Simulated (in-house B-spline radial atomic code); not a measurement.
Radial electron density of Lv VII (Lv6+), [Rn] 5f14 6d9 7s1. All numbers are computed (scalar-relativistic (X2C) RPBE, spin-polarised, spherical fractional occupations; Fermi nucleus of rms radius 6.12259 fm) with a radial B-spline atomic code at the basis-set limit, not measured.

One-electron X2C: radii and densities carry no picture-change correction, so inner-shell <1/r> comes out high (for 1s by about 2 % at Z = 33, 5 % at 54, 10 % at 75, 30 % at 118) and <r> low.

Columns: r (bohr), 4πr²n(r) (electrons per bohr), bar.

```
0.000172     34.8 ######
0.000216    44.04 ########
0.000269    54.25 ##########
0.000337    66.23 ############
0.000421    79.67 ##############
0.000526    94.79 #################
0.000658    111.6 ####################
0.000822    129.8 #######################
 0.00103    149.4 ##########################
 0.00128    168.5 ##############################
 0.00161      188 #################################
 0.00201    204.6 ####################################
 0.00251    217.2 ######################################
 0.00314    223.7 ########################################
 0.00392    222.3 #######################################
  0.0049    212.3 ######################################
 0.00612    194.9 ###################################
 0.00765    174.4 ###############################
 0.00957    158.2 ############################
   0.012    155.6 ############################
  0.0149    171.8 ##############################
  0.0187    205.2 ####################################
  0.0234    238.1 ##########################################
  0.0292    248.2 ############################################
  0.0365    227.1 ########################################
  0.0456    196.4 ###################################
   0.057    195.2 ###################################
  0.0713    229.1 #########################################
  0.0891    245.7 ############################################
   0.111    208.9 #####################################
   0.139    169.5 ##############################
   0.174      183 ################################
   0.217    189.8 ##################################
   0.272    134.8 ########################
    0.34    85.51 ###############
   0.425    83.24 ###############
   0.531    78.69 ##############
   0.664    54.76 ##########
   0.829    35.73 ######
    1.04    25.07 ####
     1.3    16.05 ###
    1.62    8.117 #
    2.02     2.93 #
    2.53   0.6625 
    3.16  0.08613 
    3.95 0.004924 
    4.94 0.0001124 
    6.18 3.841e-07
```

On this grid the curve has 4 maxima, near 0.00314, 0.0292, 0.0891, 0.217 bohr.

The 6d up radial function P(r) = rR(r), positive near the nucleus:

```
r (bohr)          P
 0.00392   0.001641
 0.00612   0.004821
 0.00957    0.01386
  0.0149    0.03737
  0.0234    0.09273
  0.0365     0.1899
   0.057     0.2812
  0.0891      0.186
   0.139    -0.1988
   0.217    -0.3363
    0.34     0.2934
   0.531     0.4269
   0.829    -0.5773
     1.3     -1.008
    2.02    -0.4811
    3.16   -0.07035
    4.94  -0.001939
```

Time and hardware: the calculation behind this took 0.18 s on one thread (processor not recorded).
